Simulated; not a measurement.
Consider the ligand exchange at a Ge–C bond: `[GeH3][CH]1C=N1` + `NC=O` → `O=C[NH][GeH3]` + `C1=NC1`.

Calculated with an electronic-structure code (gas phase, PBE0-D4/def2-TZVP geometries, no zero-point term in ΔE). CCSD(T)/CBS is the MP2 limit (def2-TZVPP, def2-QZVPP) plus CCSD(T) − MP2 in def2-TZVPP, frozen cores. This one scheme is used for every species. DFT in def2-TZVPP. HSE06 is defined as in plane-wave codes. For Ge outer-core shells are correlated without core-valence functions, which leaves a few kJ/mol of doubt a bond. Scalar relativity is left out up to krypton. Each species was taken in one conformer, which may not be the lowest.

```tsv
species	HSE06-D4 energy (Eh)
`[GeH3][CH]1C=N1`	-2210.50134
`NC=O`	-169.77250
`O=C[NH][GeH3]`	-2247.71953
`C1=NC1`	-132.56652
```

Question: Work out ΔE.

Answer: ΔE = (-2247.71953) + (-132.56652) − (-2210.50134) − (-169.77250) = -0.01221 Eh = -0.33 eV. CCSD(T)/CBS gives -0.38 eV.

Question: What do rigid-rotor, harmonic-oscillator terms from PBE0-D4/def2-TZVP frequencies (298.15 K, 1 bar) make of the CCSD(T)/CBS value? (Estimate.)

Answer: The calculation gave: ΔZPE = +0.03 eV, ΔH = -0.37 eV, ΔS = -11 J/(mol·K), ΔG = -0.33 eV.

Largest T1 diagnostic among the species: 0.016.

Leaving LDA and LC-ωPBE aside and taking each functional with its dispersion term where it has one, the values, not all of them listed here, spread over 0.12 eV, from BHLYP-D4 to PBE-D4. From PBE to PBE0 (25 % exact exchange), in def2-TZVPP and without D4, ΔE moves by −0.03 eV. In def2-TZVPP, CCSD(T) changes the Hartree–Fock value by +0.09 eV (the triples alone add +0.01 eV) and MP2 changes it by +0.10 eV.

Wall times of runs on species here (6 to 9 atoms): PBE-D4/def2-TZVPP single point (4 runs), 0.35 to 3.5 s each; LC-wPBE/def2-TZVPP single point (4 runs), 0.45 to 4.2 s each; MP2/def2-QZVPP single point (3 runs), 6 to 34 s each; PBE0-D4/def2-TZVP vibrational analysis (4 runs), 7 s to 3 min each. They ran on 2 to 4 threads of various AMD EPYC and Arm Neoverse processors (where recorded). Some hosts were shared with other jobs. The program was a development build.
